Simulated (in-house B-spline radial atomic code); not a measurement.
Successive ionisation energies of berkelium; each step leads to the configuration of the next row (after the last: [Kr] 4d10 4f9). Dirac energy differences include first-order Breit, QED and recoil terms. NIST's values go from ground level to ground level; the uncertainty of those that are theory runs from under 0.1 % in few-electron ions to several per cent in heavy many-electron ones. Computed with a radial B-spline atomic code at the basis-set limit: Dirac-Hartree-Fock, average of the configuration, finite nuclei.

```tsv
ion	configuration	ionisation energy (eV)	tabulated value (eV)	tabulated kind	computed minus tabulated (eV)	highest orbital	largest mean radius (bohr)
Bk28+	[Xe] 4f14 5d1	790.7	800	tabulated theory	-9.3	5d5/2	0.6867
Bk29+	[Xe] 4f14	984.8	960	tabulated theory	24.8	5p3/2	0.63866
Bk30+	[Kr] 4d10 4f14 5s2 5p5	1021.4	1000	tabulated theory	21.4	5p3/2	0.63412
Bk31+	[Kr] 4d10 4f14 5s2 5p4	?	?	tabulated theory	?	?	?
Bk32+	[Kr] 4d10 4f14 5s2 5p3	1095.4	1080	tabulated theory	15.4	5p3/2	0.62615
Bk33+	[Kr] 4d10 4f14 5s2 5p2	1132.9	1200	tabulated theory	-67.1	5p3/2	0.62228
Bk34+	[Kr] 4d10 4f14 5s2 5p1	1170.8	1240	tabulated theory	-69.2	5p3/2	0.61848
Bk35+	[Kr] 4d10 4f14 5s2	1350.3	1360	tabulated theory	-9.7	5s1/2	0.55489
Bk36+	[Kr] 4d10 4f14 5s1	1393.3	1410	tabulated theory	-16.7	5s1/2	0.5517
Bk37+	[Kr] 4d10 4f14	1671.0	1550	tabulated theory	121.0	4f7/2	0.32455
Bk38+	[Kr] 4d10 4f13	?	?	tabulated theory	?	?	?
Bk39+	[Kr] 4d10 4f12	?	?	tabulated theory	?	?	?
Bk40+	[Kr] 4d10 4f11	1886.6	1800	tabulated theory	86.6	4f7/2	0.31871
Bk41+	[Kr] 4d10 4f10	1960.6	1890	tabulated theory	70.6	4f7/2	0.31678
```

(1) Fill in the row of Bk31+.

(2) Fill in the row of Bk38+.

(3) Fill in the row of Bk39+.

Where a p, d or f electron is removed, the computed value is a mean over both j, so it misses the tabulated one by a part of the spin-orbit splitting; averaging over terms and missing correlation add to the gap, relatively most at low charge.

Answers

(1) ionisation energy (eV): 1058.2; tabulated value (eV): 1040; computed minus tabulated (eV): 18.2; highest orbital: 5p3/2; largest mean radius (bohr): 0.63009.

(2) ionisation energy (eV): 1741.8; tabulated value (eV): 1630; computed minus tabulated (eV): 111.8; highest orbital: 4f7/2; largest mean radius (bohr): 0.32259.

(3) ionisation energy (eV): 1813.7; tabulated value (eV): 1720; computed minus tabulated (eV): 93.7; highest orbital: 4f7/2; largest mean radius (bohr): 0.32064.

Timing: 15 timed runs behind this took 0.71 to 1.8 s of wall time each (median 0.94 s), on one thread (processor not recorded).
